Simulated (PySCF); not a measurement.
Species: C2H2BCl2 (doublet state).
Bonds: C1–C2 (double), C2–B3, B3–Cl4, B3–Cl5. Hydrogens: H6, H7 on C1.

As a line formula: `B([C]=C)(Cl)Cl` [radical].

Method used: PySCF 2.14.0, UKS B3LYP, IGLO-III on B C Cl, pcH-1 on H, non-relativistic, mean-field spin-orbit, GIAO. Isolated species at its PBE0-D3(BJ)/def2-SVP geometry, gas phase. The SCF solution wasn't tested for stability.

(1) Give the principal g shifts and their parts.

(2) What effective moment and Curie constant follow for a powder?

(3) What are the electron Larmor frequencies g μB B/h along the three axes at 330 mT?

(4) In a frozen sample, at which fields do the three g values resonate at 9.5, 34, 94 and 263 GHz (hyperfine left aside), and which band first spreads them over more than twice a line width of 0.3 mT?

Answers

(1) 
```json
{"Δg (ppt)": "relativistic mass correction", "1": "-0.15", "2": "-0.15", "3": "-0.15"}
{"Δg (ppt)": "gauge correction", "1": "0.00", "2": "0.03", "3": "0.04"}
{"Δg (ppt)": "orbital Zeeman/spin–orbit", "1": "-0.29", "2": "5.86", "3": "5.99"}
{"Δg (ppt)": "total", "1": "-0.43", "2": "5.74", "3": "5.88"}
```

So g = 2.00189, 2.00806, 2.00820 and g_iso = 2.00605; the tensor is close to axial: the two nearest values differ by 2 % of g3 − g1. 

(2) With the mean of g² = 4.0242 and S(S+1) = 0.75: μ_eff = √(⟨g²⟩S(S+1)) = 1.737 μB and χT = 0.12505·⟨g²⟩·S(S+1) = 0.377 cm³ K/mol (cgs; spin-Hamiltonian part alone).

(3) 9.2462, 9.2748, 9.2754 GHz for g1, g2 and g3, a range of 29.1 MHz.

(4) 
```csv
band,GHz,B(g3) mT,B(g2) mT,B(g1) mT,spread mT
X,9.5,337.99,338.01,339.06,1.07
Q,34.0,1209.65,1209.73,1213.47,3.81
W,94.0,3344.34,3344.56,3354.88,10.54
J,263.0,9357.04,9357.65,9386.52,29.49
```

The spread grows in proportion to the frequency. X band is the first where it exceeds 0.6 mT.

The largest Mulliken spin populations are on C2 (+0.76), B3 (+0.14), C1 (-0.14) and H7 (+0.06). The positive populations add up to 1.14 and the negative ones to -0.14, together 2S = 1.

The HOMO–LUMO gaps are 5.90 eV among the α and 4.23 eV among the β orbitals.

Timing: the PySCF run behind this (7 atoms in its input) took 33 s (wall time) on one thread (processor not recorded).
